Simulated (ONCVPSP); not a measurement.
**protactinium: one change to an ONCV potential, before and after**

```json
{
  "Element": "protactinium",
  "Generator": "ONCVPSP 4.0.1",
  "Type": "optimised norm-conserving Vanderbilt (ONCV)",
  "Functional": "LDA (Perdew-Zunger)",
  "Relativity": "fully relativistic",
  "Frozen core": "[Xe] 4f14 5d10",
  "Valence charge": "13",
  "Reference configuration": "5f2 6s2 6p6 6d1 7s2",
  "Partial waves": "6s+7s: rc 2.50 bohr, ncon 4, nbas 8, qcut 5.8 1/bohr, 2 projectors; 6p: rc 2.10 bohr, ncon 3, nbas 7, qcut 3.2 1/bohr, 2 projectors, debl 1.9 Ha; 6d: rc 3.55 bohr, ncon 4, nbas 8, qcut 4.3 1/bohr, 1 projector; 5f: rc 2.10 bohr, ncon 4, nbas 9, qcut 9.5 1/bohr, 1 projector",
  "Local potential": "polynomial inside 1.90 bohr (lpopt 5, dvloc0 0 Ha)",
  "Core correction": "Teter function, fcfact 2, rcfact 1.15"
}
```

Open shells are filled in proportion to 2j + 1.

Change: local potential polynomial inside 1.90 bohr (lpopt 5, dvloc0 7.5 Ha).

Cutoffs: the cutoffs (Ha) at which the residual kinetic energy of the hardest occupied pseudo-wave falls to 1 and 0.1 mHa per electron; they do not see the model core or the augmentation charge, which bear on the density cutoff. Errors are all-electron minus pseudo energies relative to the spin-unpolarised reference configuration.

**Question.** How do hardness, ghosts and transferability respond?

**Answer.** The potential gets neither clearly harder nor softer (31 Ha and 48 Ha → 31 Ha and 48 Ha); the lowest positive-energy flag moves from s at 72.0 eV to d3/2 at 12.8 eV; of the 3 tests that both files solve, the error grows in 1 and shrinks in 0 by more than 15 % and 0.3 meV (median size 0.5 → 1.3 meV); the range in which the s phases agree widens (upper end 2.6 → 4.5); the range in which the p1/2 phases agree widens (upper end 2.3 → at the end of the scan); neither file shows a bound ghost.

```tsv
quantity	base	changed
cutoff, loose	31 Ha	31 Ha
cutoff, tight	48 Ha	48 Ha
bound ghosts	none	none
GHOST(+) flags under 300 eV	s at 72.0 eV, p3/2 at 120.0 eV	d3/2 at 12.8 eV
tests with a reliable result	3 of 4	3 of 4
error for 5f2 6s2 6p6 6d1 7s1, meV [ΔE 6.81 eV]	+0.2	+0.3
error for 5f2 6s2 6p6 6d1 7s0, meV [ΔE 18.92 eV]	+0.5	+1.3
error for 5f3 6s2 6p6 6d1 7s0, meV [ΔE 9.09 eV]	+37	+33
s: phases at 2.53 bohr within 0.05 rad from the reference energy up to (Ha; the scan ends near 5)	2.6	4.5
p3/2: phases at 2.13 bohr within 0.05 rad from the reference energy up to (Ha; the scan ends near 5)	2.7	2.8
p1/2: phases at 2.13 bohr within 0.05 rad from the reference energy up to (Ha; the scan ends near 5)	2.3	to the end of the scan
d5/2: phases at 3.60 bohr within 0.05 rad from the reference energy up to (Ha; the scan ends near 5)	0.6	2.8
d3/2: phases at 3.60 bohr within 0.05 rad from the reference energy up to (Ha; the scan ends near 5)	0.6	0.2
f7/2: phases at 2.13 bohr within 0.05 rad from the reference energy up to (Ha; the scan ends near 5)	1.1	0.8
f5/2: phases at 2.13 bohr within 0.05 rad from the reference energy up to (Ha; the scan ends near 5)	1.1	0.8
rms error of d²Exc/dni dnj with the model core, mHa	6.03	6.03
```

Of two timed runs behind this, the shorter took 9.1 s of wall time and the longer 9.5 s, on one thread (processor not recorded).
